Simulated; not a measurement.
Values are calculated unless marked as measured or tabulated.
The lanthanum ion La4+, configuration [Kr] 4d9.5 5s2 5p5 6p0.5 (fractional occupations, a model configuration).

Code: a radial shooting solver on a logarithmic mesh with Libxc functionals. Model: scalar-relativistic Kohn-Sham, LDA (Slater exchange, Perdew-Wang correlation), spin-polarised, spherical densities, finite nucleus; open shells are filled with parallel spins first (spin-orbit coupling, left out, can overturn this in heavy ions); Fermi nuclear charge, rms radius 4.855 fm.

Energy parts (eV):
total: -230781.92
kinetic: 244044.26
electron-nucleus: -556256.70
Hartree: 86736.95
exchange-correlation: -5306.43

Orbitals (lengths in bohr, moments of r in powers of bohr; r(max) is where P^2 peaks; r(90%) holds 90 % of the orbital's charge):
| orbital | occ. | eigenvalue (eV) | r(90%) | <r^2> | <r^4> | r(max) |
|---|---|---|---|---|---|---|
| 1s up | 1 | -38756.38 | 0.0452 | 0.0008551 | 1.923e-06 | 0.01609 |
| 1s down | 1 | -38756.28 | 0.0452 | 0.0008551 | 1.923e-06 | 0.01609 |
| 2s up | 1 | -6211.880 | 0.166 | 0.01364 | 0.0003194 | 0.09103 |
| 2s down | 1 | -6211.605 | 0.166 | 0.01364 | 0.0003194 | 0.09103 |
| 2p up | 3 | -5575.792 | 0.153 | 0.01085 | 0.0002328 | 0.07314 |
| 2p down | 3 | -5575.537 | 0.153 | 0.01085 | 0.0002328 | 0.07314 |
| 3s up | 1 | -1365.717 | 0.419 | 0.09315 | 0.01314 | 0.2607 |
| 3s down | 1 | -1365.489 | 0.419 | 0.09314 | 0.01313 | 0.2607 |
| 3p up | 3 | -1162.532 | 0.425 | 0.09311 | 0.01371 | 0.2550 |
| 3p down | 3 | -1162.287 | 0.425 | 0.09309 | 0.01370 | 0.2550 |
| 3d up | 5 | -869.7896 | 0.407 | 0.07974 | 0.01146 | 0.2099 |
| 3d down | 5 | -869.5013 | 0.407 | 0.07973 | 0.01146 | 0.2099 |
| 4s up | 1 | -312.1501 | 0.937 | 0.4803 | 0.3351 | 0.6074 |
| 4s down | 1 | -311.4045 | 0.937 | 0.4802 | 0.3350 | 0.6073 |
| 4p up | 3 | -245.7366 | 1.00 | 0.5416 | 0.4377 | 0.6339 |
| 4p down | 3 | -244.9870 | 1.00 | 0.5414 | 0.4373 | 0.6339 |
| 4d up | 5 | -149.4635 | 1.14 | 0.6691 | 0.7219 | 0.6687 |
| 4d down | 4.5 | -148.6945 | 1.14 | 0.6684 | 0.7201 | 0.6686 |
| 5s up | 1 | -79.3283 | 2.12 | 2.473 | 8.718 | 1.374 |
| 5s down | 1 | -78.3422 | 2.12 | 2.476 | 8.750 | 1.373 |
| 5p up | 3 | -61.1833 | 2.39 | 3.124 | 14.15 | 1.523 |
| 5p down | 2 | -60.2196 | 2.40 | 3.133 | 14.24 | 1.523 |
| 5d up | 0 | -37.1465 | 3.12 | 5.162 | 40.06 | 1.897 |
| 5d down | 0 | -36.2715 | 3.12 | 5.187 | 40.47 | 1.903 |
| 6s up | 0 | -30.8222 | 4.35 | 10.72 | 157.2 | 2.973 |
| 6s down | 0 | -30.0332 | 4.37 | 10.78 | 159.7 | 2.972 |
| 6p up | 0.5 | -25.3585 | 4.92 | 13.74 | 258.1 | 3.385 |
| 6p down | 0 | -24.5919 | 4.97 | 13.97 | 267.9 | 3.395 |

The highest occupied level is 6p up at -25.359 eV. The configuration is held as typed, so some empty levels lie below it. The density falls to 0.001 e/bohr^3 at r = 3.95 bohr. The electron density at the nucleus is 3.633e+05 e/bohr^3 (large components only). Spin moment in Bohr magnetons: 2. The spin density at the nucleus is -1.0858 e/bohr^3 (1s -0.4628, 2s -0.4578, 3s -0.1266, 4s 0.0066, 5s -0.0452). Summed over all electrons, <r^2> = 39.66 bohr^2, which gives a Langevin (diamagnetic) susceptibility term of -31.4 x 10^-6 cm^3/mol.

Time and hardware: the run behind this took 0.29 s of wall time on one thread (processor not recorded).
